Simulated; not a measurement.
Results of a calculation; reference values are marked as such.
Coulomb parameter of the 5f shell of the nobelium ion No+ in the model configuration [Rn] 5f13 7s1 7p1, as a second difference U = [E(n + 0.5) + E(n - 0.5) - 2 E(n)] / (0.5)^2 with all orbitals relaxed. "Bare": the charge of the atom changes with n. "Screened": the 7p shell takes up the change at fixed total charge, which measures U(5f,5f) + U(7p,7p) - 2 U(5f,7p). Level of theory: scalar-relativistic Kohn-Sham, PBE, spin-unpolarised, spherical densities, point nucleus (a radial shooting solver on a logarithmic mesh with Libxc functionals).

case,configuration,E - E(n) (eV)
start,[Rn] 5f13 7s1 7p1,0.000
bare +0.5,[Rn] 5f13.5 7s1 7p1,-8.767
bare -0.5,[Rn] 5f12.5 7s1 7p1,12.348
screened +0.5,[Rn] 5f13.5 7s1 7p0.5,-6.267
screened -0.5,[Rn] 5f12.5 7s1 7p1.5,7.975

U(bare) = 14.322 eV, U(screened by 7p) = 6.831 eV, against the Slater integral F0(5f,5f) = 24.528 eV with frozen orbitals.

Cost: 5 timed runs behind this took 0.22 to 0.23 s of wall time each (median 0.22 s), on one thread (processor not recorded).
